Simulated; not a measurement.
A set of 12 reactions (redistribution), with CCSD(T)/CBS values in kJ/mol:

```tsv
reaction	ΔE
`O[SiH](F)[SiH2]Br` + `CCB(S)Cl` → `O[SiH](F)[SiH2]Cl` + `CCB(S)Br`	7.1
`C[O][Ga]([Br])[O][SiH3]` + `C[SiH](F)Br` → `[SiH3][O][Ga]([Br])[Br]` + `CO[SiH](C)F`	-82.4
`N[SiH](F)[SiH2][SiH3]` + `CN(C)BN` → `NB[SiH2][SiH3]` + `CN(C)[SiH](N)F`	30.5
`C[S][Hf]([OH])([F])[Cl]` + `[OH][Cd][SH]` → `[OH][Hf]([F])([SH])[Cl]` + `C[S][Cd][OH]`	4.1
`C=C(F)B(S)Cl` + `CC(C)O[SiH3]` → `CC(C)OB(S)Cl` + `C=C(F)[SiH3]`	-22.3
`F[SiH2]C[SiH](F)F` + `O[SiH](O)S[SiH3]` → `F[SiH](F)S[SiH3]` + `O[SiH](O)C[SiH2]F`	-0.8
`OB(O)O` + `C[B-]1(O)OC(C(F)(F)F)=CC(C(F)(F)F)=[O+]1` → `O[B-]1(O)OC(C(F)(F)F)=CC(C(F)(F)F)=[O+]1` + `CB(O)O`	22.7
`COB(N)O[SiH3]` + `[CH3][Zn][Br]` → `NB(Br)O[SiH3]` + `C[O][Zn][CH3]`	154.5
`O[SiH](F)S[SiH2]Cl` + `F[SiH](F)[S][GeH3]` → `F[SiH](F)S[SiH2]Cl` + `O[SiH](F)[S][GeH3]`	5.4
`[OH][Cd][Cl]` + `O[SiH2][SiH](Cl)Cl` → `[Cl][Cd][Cl]` + `O[SiH2][SiH](O)Cl`	-112.3
`B[SiH2]CS[SiH3]` + `[NH2][SnH]([OH])[F]` → `[BH2][SnH]([OH])[F]` + `N[SiH2]CS[SiH3]`	-61.6
`[CH3][AlH][Se]C` + `CS[SiH2]S` → `C[Se][SiH2]S` + `[CH3][AlH][S]C`	4.7
```

Calculated with an electronic-structure code (gas phase, PBE0-D4/def2-TZVP geometries, no zero-point term in ΔE). CCSD(T)/CBS is the MP2 limit (def2-TZVPP, def2-QZVPP) plus CCSD(T) − MP2 in def2-TZVPP, frozen cores. This one scheme is used for every species. DFT in def2-TZVPP. B3LYP here is the variant with VWN-RPA as its local correlation; programs differ in this. Elements past krypton have def2 core potentials. For Br, Cd, Ga, Ge, Hf, Se, Sn outer-core shells are correlated without core-valence functions, which leaves a few kJ/mol of doubt a bond. Scalar relativity is left out up to krypton. Each species was taken in one conformer, which may not be the lowest.

Task: Give the mean, mean absolute and largest difference (level minus CCSD(T)/CBS, kJ/mol) for: PBE-D4, r2SCAN-D4, PBE0-D4, r2SCAN, B3LYP, HF/def2-TZVPP, MP2/def2-TZVPP, SCS-MP2/def2-TZVPP, HF/def2-QZVPP, MP2/def2-QZVPP, SCS-MP2/def2-QZVPP, HF/CBS(def2), MP2/CBS(def2), CCSD/CBS(def2). (Estimate.)

Result: the program gave:
```json
{"level": "PBE-D4", "mean": "1.2", "mean absolute": "5.7", "largest": "14.9"}
{"level": "r2SCAN-D4", "mean": "0.0", "mean absolute": "1.9", "largest": "-4.3"}
{"level": "PBE0-D4", "mean": "0.6", "mean absolute": "2.0", "largest": "7.4"}
{"level": "r2SCAN", "mean": "-0.1", "mean absolute": "2.0", "largest": "-5.2"}
{"level": "B3LYP", "mean": "-0.7", "mean absolute": "2.8", "largest": "-6.3"}
{"level": "HF/def2-TZVPP", "mean": "-1.6", "mean absolute": "10.1", "largest": "38.9"}
{"level": "MP2/def2-TZVPP", "mean": "-0.8", "mean absolute": "2.5", "largest": "-9.9"}
{"level": "SCS-MP2/def2-TZVPP", "mean": "-0.9", "mean absolute": "2.2", "largest": "-6.3"}
{"level": "HF/def2-QZVPP", "mean": "-1.4", "mean absolute": "10.0", "largest": "38.1"}
{"level": "MP2/def2-QZVPP", "mean": "-0.5", "mean absolute": "2.4", "largest": "-8.7"}
{"level": "SCS-MP2/def2-QZVPP", "mean": "-0.5", "mean absolute": "1.9", "largest": "-5.0"}
{"level": "HF/CBS(def2)", "mean": "-1.4", "mean absolute": "9.9", "largest": "37.9"}
{"level": "MP2/CBS(def2)", "mean": "-0.2", "mean absolute": "2.2", "largest": "-7.3"}
{"level": "CCSD/CBS(def2)", "mean": "-0.3", "mean absolute": "1.6", "largest": "5.9"}
```

The largest T1 diagnostic in the set is 0.015, for `O[B-]1(O)OC(C(F)(F)F)=CC(C(F)(F)F)=[O+]1` (customary mark 0.02).

CCSD(T)/CBS is a level of theory with its own doubt, and the functionals carry their triple-zeta basis error, so these figures describe this set and don't rank the functionals.

Wall-clock times of runs on species here (3 to 21 atoms): PBE-D4/def2-TZVPP single point (48 runs), 0.6 to 14 s each on 2 to 11 threads, plus one NVIDIA H100 GPU for 10 of the runs; PBE0-D4/def2-TZVPP single point (48 runs), 0.65 to 16 s each on 2 to 11 threads, plus one NVIDIA H100 GPU for 10 of the runs; CCSD(T)/def2-QZVPP single point (2 runs), 10 to 11 s each on one NVIDIA H100 GPU, with 2 threads; MP2/def2-QZVPP single point (44 runs), 2.5 to 41 s each on 2 to 11 threads, plus one NVIDIA H100 GPU for 11 of the runs; CCSD(T)/def2-TZVPP single point (46 runs), 3.5 s to 17 min each on 2 to 11 threads, plus one NVIDIA H100 GPU for 13 of the runs; PBE0-D4/def2-TZVP vibrational analysis (30 runs), 10 s to 4.1 min each on 2 to 4 threads, plus one NVIDIA H100 GPU for 2 of the runs. They ran on various AMD EPYC, Arm Neoverse and Intel Xeon processors (where recorded). Some hosts and some GPUs were shared, so the times are rough. The program was a development build.
